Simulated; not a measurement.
Pu3+, 91 electrons, occupied as [Rn] 5f5. Calculated with a radial shooting solver on a logarithmic mesh with Libxc functionals: Dirac Kohn-Sham, BLYP, spin-unpolarised, spherical densities, point nucleus; open shells fill j = l - 1/2 first.

Normalised radial functions P(r) = r R(r) (large component), r in bohr:

r            6p1/2
0.0007177   0.0094
0.0009649   0.0121
0.001287    0.0156
0.00173     0.0205
0.002326    0.0273
0.003128    0.0365
0.004205    0.0493
0.005608    0.0660
0.00754     0.0885
0.01014     0.1162
0.01363     0.1468
0.01832     0.1730
0.02444     0.1807
0.03286     0.1497
0.04418     0.0597
0.0594     -0.0841
0.07922    -0.2179
0.1065     -0.2342
0.1432     -0.0420
0.1925      0.2533
0.2589      0.3316
0.3452      0.0077
0.4642     -0.4398
0.6241     -0.4256
0.839       0.1725
1.128       0.8007
1.505       0.9423
2.023       0.6465
2.72        0.2754
3.656       0.0692
4.916       0.0088

6p1/2: eigenvalue -55.292 eV, 4 radial nodes at r = 0.0504, 0.149, 0.347, 0.782 bohr, <r> = 1.56 bohr, 90 % of the charge inside 2.24 bohr.

Run time: the run behind this took 0.2 s on one thread (processor not recorded).
